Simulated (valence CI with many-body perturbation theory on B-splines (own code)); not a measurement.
## Cf LX: input, log and results

Method: relativistic CI+MBPT: three valence electrons over a frozen Dirac-Fock core [Kr], radial functions for each j: 7 s, 7 p, 8 d, 6 f, 4 g, 1 h, with the one-electron correlation potential Σ1 (screened to all orders), the two-electron term Σ2, the three-electron term Σ3, Breit, model QED; selected single and double excitations, second order for the rest, scaled by the run's own slope (own B-spline code, finite nucleus).

Command, and the settings that its task file holds:

```sh
python run_cv.py task.json out
```

```
atom Cf  Z=98  mass_number=251  rms_radius_fm=5.8435
core [Kr]
valence 4d3
avg = 1
basis = M
beyond = 1
breit = 1
cap = 32000
capref = 2200
cscale = 1
de = 0.0
dress = 0
eps = 2e-08
extrap = 1
h = 0.27
hh = 1
l2 = 3
lcore = 6
maxit = 60
n2 = 5
natural = 1
nlev = 190
nno = [4, 4, 5, 4, 3, 1]
nroot = 40
nsp = [3, 3, 3, 2, 1, 0]
pt2 = 1
qed = 1
rpa = 1
s1 = 1
s2 = 1
s3 = 1
screen = 1
tol = 2e-05
whole = 1
```

It took 43 s on 1 thread of Intel(R) Xeon(R) Processor @ 2.30GHz, with other jobs on the host.

Log. The first blocks belong to the next ion, which gives the ionisation energy. Fields: 2J, parity (1 odd), roots, reference size, generating configurations, candidates as configurations/state functions, variational space P, stored matrix elements, Davidson steps; e2 is the range of second-order energies in hartree. The first line gives the box (bohr), its intervals, the orbitals and the steps of their self-consistent field. Window is the range of levels sought, series limit the energy at which the first omitted orbital would enter, core excitation an estimate of the first excitation out of the core, left out the lowest levels not solved, and shifts from estimates the range by which levels moved from their first estimate, all in cm⁻¹.

```
rmax 2.5 intervals 56 orbitals 59 references ['4d3', '4d2 4f', '4d 4f2', '4f3', '4d2 5s'] scf 2 t 1.2
2J=4 par=0 roots 2 ref 43 generators 2 cand 639/639 P 548/548 nnz 0 it 0
2J=4 par=0 roots 2 ref 43 generators 4 cand 134/134 P 619/619 nnz 0 it 0
   second order: generators 7 cand 63/63 e2 -0.00000 -0.00000
2J=0 par=0 roots 2 ref 13 generators 3 cand 207/207 P 207/207 nnz 0 it 0
2J=0 par=0 roots 2 ref 13 generators 4 cand 13/13 P 216/216 nnz 0 it 0
   second order: generators 6 cand 4/4 e2 -0.00000 -0.00000
reference levels 1507, estimated 95, window 3264877 1/cm; series limit 19130240, core excitation 2040548
2J=3 par=0 roots 5 ref 104 generators 6 cand 1493/3637 P 1284/3383 nnz 3e+06 it 4
2J=3 par=0 roots 5 ref 104 generators 10 cand 1954/4901 P 1525/4021 nnz 3.9e+06 it 4
   second order: generators 10 cand 1713/4263 e2 -0.00001 -0.00000
2J=5 par=0 roots 5 ref 126 generators 4 cand 1742/5184 P 1292/3998 nnz 4.3e+06 it 4
2J=5 par=0 roots 5 ref 126 generators 8 cand 2054/6351 P 1562/4832 nnz 5.7e+06 it 4
   second order: generators 9 cand 1784/5517 e2 -0.00001 -0.00000
2J=9 par=0 roots 3 ref 107 generators 3 cand 691/1806 P 1112/3267 nnz 3.1e+06 it 3
2J=9 par=0 roots 3 ref 107 generators 7 cand 1968/6107 P 1295/3854 nnz 4e+06 it 4
   second order: generators 9 cand 1785/5520 e2 -0.00001 -0.00000
2J=7 par=0 roots 3 ref 123 generators 2 cand 859/2415 P 1201/3695 nnz 3.8e+06 it 3
2J=7 par=0 roots 3 ref 123 generators 6 cand 2088/6887 P 1457/4515 nnz 5.3e+06 it 4
   second order: generators 7 cand 1832/6067 e2 -0.00001 -0.00000
2J=1 par=0 roots 2 ref 59 generators 2 cand 673/1047 P 1071/1741 nnz 0 it 4
2J=1 par=0 roots 2 ref 59 generators 6 cand 1756/2869 P 1316/2157 nnz 0 it 4
   second order: generators 7 cand 1511/2453 e2 -0.00000 -0.00000
2J=11 par=0 roots 1 ref 75 generators 1 cand 695/1643 P 775/2043 nnz 0 it 4
2J=11 par=0 roots 1 ref 75 generators 2 cand 1883/5240 P 969/2582 nnz 1.9e+06 it 4
   second order: generators 4 cand 1689/4701 e2 -0.00001 -0.00001
2J=7 par=1 roots 4 ref 150 generators 5 cand 2611/7954 P 1516/5106 nnz 4.7e+06 it 4
2J=7 par=1 roots 4 ref 150 generators 7 cand 1775/5498 P 2046/6763 nnz 7.9e+06 it 4
   second order: generators 7 cand 1245/3841 e2 -0.00001 -0.00000
2J=9 par=1 roots 3 ref 128 generators 4 cand 2332/6736 P 1477/4573 nnz 3.8e+06 it 4
...
2J=5 par=1 roots 4 ref 150 generators 6 cand 1719/5179 P 2142/6748 nnz 8e+06 it 4
   second order: generators 10 cand 2631/8086 e2 -0.00002 -0.00000
2J=3 par=1 roots 3 ref 126 generators 5 cand 2321/5667 P 1694/4511 nnz 3.7e+06 it 4
2J=3 par=1 roots 3 ref 126 generators 6 cand 1533/3779 P 2213/5821 nnz 5.8e+06 it 4
   second order: generators 10 cand 2300/5745 e2 -0.00001 -0.00000
2J=11 par=1 roots 2 ref 95 generators 4 cand 1796/4710 P 1349/3875 nnz 2.8e+06 it 3
2J=11 par=1 roots 2 ref 95 generators 4 cand 1313/3429 P 1713/4823 nnz 4.2e+06 it 3
   second order: generators 6 cand 949/2481 e2 -0.00001 -0.00001
left out: unestimated 4732932, estimated 3735047, shifts from estimates -15 to 12
operators 3.2
```

The Davidson iterations converged.

No measured spectrum was set against this ion. As an estimate, large intervals hold to a few tenths of a per cent, small ones and those within an open d or f shell to about a per cent. Excitations out of the core, of the other parity, are not computed and may begin above about 202 eV (a cautious bound); beyond it only levels of the ground parity were kept, without lifetimes.

```
Valence energy                            : -431.7199 hartree
Ionisation energy                         : 3829.7 eV (NIST: 3828 ± 7 eV (theoretical))
Reference configurations for the orbitals : 4d3, 4d2 4f, 4d 4f2, 4f3, 4d2 5s
Radial orbitals                           : 59
Box radius                                : 2.489 bohr
Largest variational space                 : 6763
Lowest levels                             : (4d3/2^3) J=3/2 0.00, (4d3/2^2 4d5/2) J=5/2 [a] 76.45, (4d3/2^2 4d5/2) J=3/2 79.58, (4d3/2^2 4d5/2) J=9/2 82.52, (4d3/2^2 4d5/2) J=7/2 82.80, (4d3/2^2 4d5/2) J=1/2 82.88, (4d3/2^2 4d5/2) J=5/2 [b] 96.90, (4d3/2 4d5/2^2) J=7/2 [a] 157.94, (4d3/2 4d5/2^2) J=9/2 161.15, (4d3/2 4d5/2^2) J=3/2 [a] 163.53, (4d3/2 4d5/2^2) J=1/2 165.36, (4d3/2 4d5/2^2) J=5/2 [a] 165.46, (4d3/2 4d5/2^2) J=11/2 166.62, (4d3/2 4d5/2^2) J=7/2 [b] 171.40 eV
```

Levels are named by their leading jj configuration (3d3/2^4 stands for four electrons in 3d with j = 3/2), which in mixed levels can hold well under half, so a name can repeat and another be missing. Letters in brackets count levels of one name in rising energy.
